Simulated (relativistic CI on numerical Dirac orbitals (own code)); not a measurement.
**What each ingredient does to the levels of Cm76+**

Base calculation: Dirac-Coulomb-Breit CI, orbitals from a KLI potential per configuration, model QED (radiative potential, 1s self-energy scaled to tabulated hydrogen-like ionisation energies), unscaled Slater integrals.

Configuration list (outside the closed core [Ne]): 3s2.3p6.3d2, 3s2.3p5.3d3, 3s.3p6.3d3, 3s2.3p6.3d.4s, 3s2.3p6.3d.4p, 3s2.3p6.3d.4d, 3s2.3p5.3d2.4s, 3s2.3p6.3d.4f, 3s2.3p5.3d2.4p, 3s2.3p6.4s2, 3s2.3p5.3d2.4d, 3p6.3d4, 3p5.3d5, 3p5.3d4.4s. Double excitations out of closed p, d and f shells are left out; levels of such configurations are missing from the list, as are those of other unlisted configurations, and high levels can miss mixing partners. These lack a partner that the ground configuration has and come out too high: 3s2.3p5.3d2.4p, 3s2.3p5.3d2.4d.

Variants: (1) QED terms removed; (2) configuration mixing switched off. Shifts of the energy above 3s2.3p6.3d2 3F_2, in eV, for the lowest level and the first level of each name with at least 55 % of one term (blank where a level changes its place among those of its configuration and J or its character, or is not in the variant):

| Level | Base | Δ(1) | Δ(2) |
| --- | --- | --- | --- |
| 3s2.3p6.3d2 3F_2 | 0.000 | 0.000 | 0.000 |
| 3s2.3p6.3d2 3P_0 | 35.586 | 0.000 | +0.294 |
| 3s2.3p6.3d2 3F_3 | 249.774 | -0.562 | -0.135 |
| 3s2.3p6.3d2 1G_4 | 269.004 | -0.562 | -0.055 |
| 3s2.3p6.3d2 3P_1 | 272.779 | -0.558 | +0.306 |
| 3s2.3p6.3d2 3F_4 | 510.554 | -1.123 | -0.134 |
| 3s2.3p6.3d2 1S_0 | 558.467 | -1.117 | +0.138 |
| 3s2.3p5.3d3 3I°_7 | 894.759 | +1.720 | -0.756 |

At this charge energies of transitions that change n are usually good to better than 1 %, and those within a shell (Δn = 0) to a few per cent.

Ionisation energy from the two ground configurations alone: base 10024.5 eV. The NIST ASD value (theoretical) is 10020 eV.

LS names give the leading component of a level, which can be under half, so a name can repeat, a term be missing and a line seem to break the LS rules.

Cost: 3 timed runs behind this needed 0.57 to 1 s of wall time each, on one thread of Arm Neoverse V2. The hosts were shared with other jobs.
